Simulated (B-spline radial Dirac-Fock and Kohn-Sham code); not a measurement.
**Diagram lines of Rn¹²⁺**

System: radon as Rn¹²⁺, 1s2 2s2 2p6 3s2 3p6 3d10 4s2 4p6 4d10 4f14 5s2 5p6 5d6.

Model: relaxed Dirac-Fock hole states (ΔSCF) with Breit and QED corrections and a finite nucleus. Program: a radial B-spline solver. A line energy is the difference of two single-hole energies; the list is a selection of electric-dipole transitions between resolved j subshells. Correlation energy is missing from these numbers.

| line | energy (eV) | wavelength (Å) |
| --- | --- | --- |
| K-N3 | 97602.0 | 0.12703 |
| K-N2 | 97444.3 | 0.12724 |
| K-M3 | 94859.1 | 0.13070 |
| K-M2 | 94237.9 | 0.13157 |
| K-L3 | 83781.6 | 0.14798 |
| K-L2 | 81062.5 | 0.15295 |
| L1-O3 | 17949.5 | 0.69074 |
| L1-N3 | 17264.0 | 0.71816 |
| L1-N2 | 17106.3 | 0.72479 |
| L2-N4 | 16772.3 | 0.73922 |
| L2-N1 | 16238.1 | 0.76354 |
| L1-M3 | 14521.1 | 0.85382 |

Values without a named source are computed, but for edge energies of neutral atoms, which are taken from tables.
